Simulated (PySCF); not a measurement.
Two species compared at the same levels of theory.

First species: C2H8N2Si2.
InChI=1S/C2H8N2Si2/c3-1-2-5-6-4/h2,4-6H2

Second species: C7H12P (charge +1).
SMILES: `C=CC1=C(C)[PH2+]CC1`

Levels: CAM-B3LYP/def2-SVPD for HOMO energy, LUMO energy, HOMO–LUMO gap and static isotropic polarisability; TDDFT CAM-B3LYP/def2-SVPD for lowest singlet excitation; TDA CAM-B3LYP/def2-SVPD for lowest triplet excitation (Tamm–Dancoff); ΔSCF CAM-B3LYP/def2-SVPD for vertical ionisation energy. Geometries: PBE0-D3(BJ)/def2-SVP. All species are isolated and taken at one optimised geometry, non-relativistic unless stated; the electronic structure was computed with PySCF and density fitting.

Dipoles, sizes and rotational constants follow the conformer. The torsions of the flexible species, by atom-mapped SMILES:
- `[N:1]#[C:2][CH2:3][SiH2:4][SiH2:5][NH2:6]`: C2–C3–Si4–Si5 -59°, C3–Si4–Si5–N6 5°, H–N6–Si5–Si4 58°, H–N6–Si5–Si4 -162°

The conformers of `C=CC1=C(C)[PH2+]CC1` aren't listed.

(1) Which of the two has the higher HOMO energy, and by how much?

(2) Which has the higher S1 energy?

(3) Which has the higher LUMO energy?

(4) Which of the two has the higher T1 energy, and by how much?

(5) Which has the higher vertical ionisation energy?

(6) Which has the higher HOMO–LUMO gap?

(7) Which has the higher static isotropic polarisability?

Results:

(1) The first: -8.87 eV against -12.29 eV, a difference of 3.42 eV.

(2) The first: 5.84 eV against 5.17 eV, a difference of 0.67 eV.

(3) The first: 0.29 eV against -4.67 eV, a difference of 4.96 eV.

(4) The first: 5.43 eV against 2.99 eV, a difference of 2.44 eV.

(5) The second: 12.90 eV against 9.65 eV, a difference of 3.25 eV.

(6) The first: 9.16 eV against 7.62 eV, a difference of 1.54 eV.

(7) The second: 104.4 au against 90.9 au, a difference of 13.5 au.

On the first: The principal polarisabilities are 78.6, 96.2 and 98.0 au; their mean is the isotropic value. The vertical singlet–triplet gap S1 − T1 is 0.41 eV (TDDFT singlet less Tamm–Dancoff triplet; S1: HOMO→LUMO, weight 0.92; T1: HOMO→LUMO, weight 0.83).

On the second: In wavenumbers S1 is 41700 cm⁻¹ (1 eV = 8065.54 cm⁻¹). The principal polarisabilities are 68.5, 98.4 and 146.4 au; their mean is the isotropic value.

Time and hardware: of two timed runs behind this (TDDFT CAM-B3LYP/def2-SVPD; inputs of 14 to 20 atoms), the shorter took 2.3 min of wall time and the longer 2.9 min, on one thread of Arm Neoverse V1 or Arm Neoverse V2. The hosts were shared, so the times are rough.
